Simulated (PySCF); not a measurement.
Unrelated species, one level of theory. Method used: TDDFT B3LYP/def2-SVPD, vertical, gas phase, core orbitals frozen in the response in PySCF 2.14.0, density-fitted response routines. Geometries: GFN2-xTB; one conformer of each isolated species. Triplets are in the Tamm–Dancoff approximation.

Question: Rank by computed lowest singlet excitation energy, highest first.
A. `Cl[SiH2]Cl`
B. `F[C@@H]1CC[C@@H](F)O1`
C. `C=C(OC)C(F)F`
D. `C=Cc1cccc(Cl)c1`
E. `NC(=O)C#CCC(F)(F)F`
F. `C=C(CF)OCF`
G. `CC1[C@@H](F)O[C@@H]1F`
H. `C[C@@H](F)[C@@H](F)C=O`

Answer: B (8.60 eV), G (8.02 eV), A (7.49 eV), F (6.59 eV), C (6.45 eV), E (4.85 eV), D (4.59 eV), H (4.17 eV).

| SMILES | S1 (eV) | T1 (eV) | f (S1) | LUMO (eV) | gap (eV) | HOMO (eV) | S1 mainly |
| --- | --- | --- | --- | --- | --- | --- | --- |
| F[C@@H]1CC[C@@H](F)O1 | 8.60 | 8.51 | 0.040 | 0.35 | 9.50 | -9.15 | H→L (97%) |
| CC1[C@@H](F)O[C@@H]1F | 8.02 | 7.83 | 0.023 | 0.29 | 8.90 | -8.61 | H→L (97%) |
| Cl[SiH2]Cl | 7.49 | 7.19 | 0.012 | -0.25 | 8.67 | -8.92 | H→L (99%) |
| C=C(CF)OCF | 6.59 | 4.48 | 0.056 | -0.15 | 7.05 | -7.19 | H→L (54%) |
| C=C(OC)C(F)F | 6.45 | 4.16 | 0.030 | -0.38 | 6.67 | -7.05 | H→L+1 (99%) |
| NC(=O)C#CCC(F)(F)F | 4.85 | 4.44 | 0.000 | -1.34 | 6.39 | -7.73 | H→L (99%) |
| C=Cc1cccc(Cl)c1 | 4.59 | 3.20 | 0.062 | -1.59 | 5.06 | -6.66 | H-1→L (37%) |
| C[C@@H](F)[C@@H](F)C=O | 4.17 | 3.57 | 0.000 | -1.98 | 6.02 | -8.00 | H→L (99%) |

H and L stand for HOMO and LUMO.

Mean S1 by what the SMILES shows (count): single bonds only 8.03 eV (3); a double or triple bond but no aromatic ring 5.51 eV (4).

- `F[C@@H]1CC[C@@H](F)O1`: Löwdin shares by element: HOMO oxygen 57%, fluorine 20%, carbon 6% or more (atoms not listed hold the other 17%); LUMO carbon 46% (atoms not listed hold the other 54%).
- `CC1[C@@H](F)O[C@@H]1F`: Löwdin shares by element: HOMO carbon 35% or more, oxygen 30% (atoms not listed hold the other 36%); LUMO carbon 42% or more, hydrogen 11% or more (atoms not listed hold the other 47%).
- `Cl[SiH2]Cl`: Löwdin shares by element: HOMO chlorine 58%, silicon 19%, hydrogen 12% or more; LUMO chlorine 49%, silicon 32%, hydrogen 10% or more.
- `C=C(CF)OCF`: Löwdin shares by element: HOMO carbon 65% or more, oxygen 18% (atoms not listed hold the other 17%); LUMO carbon 64% or more, oxygen 7% (atoms not listed hold the other 29%).
- `C=C(OC)C(F)F`: Löwdin shares by element: HOMO carbon 57% or more, oxygen 26% (atoms not listed hold the other 16%); LUMO carbon 67% or more, oxygen 10% (atoms not listed hold the other 23%).
- `NC(=O)C#CCC(F)(F)F`: Löwdin shares by element: HOMO oxygen 64%, carbon 28% or more; LUMO carbon 58% or more, oxygen 18% (atoms not listed hold the other 23%).
- `C=Cc1cccc(Cl)c1`: Löwdin shares by element: HOMO carbon 62% or more (atoms not listed hold the other 38%); LUMO carbon 59% or more (atoms not listed hold the other 41%).
- `C[C@@H](F)[C@@H](F)C=O`: S1 has the pattern of n→π* at C=O.

Time and hardware: 8 timed runs behind this (TDDFT B3LYP/def2-SVPD; inputs of 5 to 16 atoms) took 3.5 to 84 s of wall time each (median 35 s), on one thread of various Arm Neoverse and Intel Xeon processors (where recorded). Some hosts were shared, so the times are rough.
